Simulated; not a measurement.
A nucleus of charge 93.25 with 93 electrons, configuration [Rn] 5f4 6d1 7s2. All-electron calculation, scalar-relativistic Kohn-Sham, LDA (Slater exchange, Perdew-Wang correlation), spin-polarised, spherical densities, finite nucleus; open shells are filled with parallel spins first (spin-orbit coupling, left out, can overturn this in heavy ions); Fermi nuclear charge, rms radius 5.7436 fm. Program: a radial shooting solver on a logarithmic mesh with Libxc functionals.

Unscreened Slater integrals over Kohn-Sham orbitals (cm^-1). They are taken over the spin-up orbitals.

F0(6d,6d): 67500
F2(6d,6d): 34766
F4(6d,6d): 22786
F0(6d,7s): 57842
G2(6d,7s): 22713
F0(6d,5f): 84582
F2(6d,5f): 27483
F4(6d,5f): 14669
G1(6d,5f): 17172
G3(6d,5f): 12413
G5(6d,5f): 9226.3
F0(6d,6p): 81398
F2(6d,6p): 36274
G1(6d,6p): 37839
G3(6d,6p): 23594
F0(7s,7s): 52586
F0(7s,5f): 66229
G3(7s,5f): 4381.3
F0(7s,6p): 64529
G1(7s,6p): 6302.5
F0(5f,5f): 148390
F2(5f,5f): 72822
F4(5f,5f): 47153
F6(5f,5f): 34466
F0(5f,6p): 124250
F2(5f,6p): 56773
G2(5f,6p): 40010
G4(5f,6p): 29114
F0(6p,6p): 112580
F2(6p,6p): 61406

Derived for the open shells (J is the average intra-shell exchange parameter used in DFT+U). 5f: F4/F2 = 0.648, F6/F2 = 0.473, J = (286 F2 + 195 F4 + 250 F6)/6435 = 6004 cm^-1. 6d: Racah B = F2/49 - 5 F4/441 = 451.2 cm^-1, C = 35 F4/441 = 1808 cm^-1, C/B = 4.01, F4/F2 = 0.655, J = (F2 + F4)/14 = 4111 cm^-1.

The calculation behind this took 0.43 s of wall time on one thread (processor not recorded).
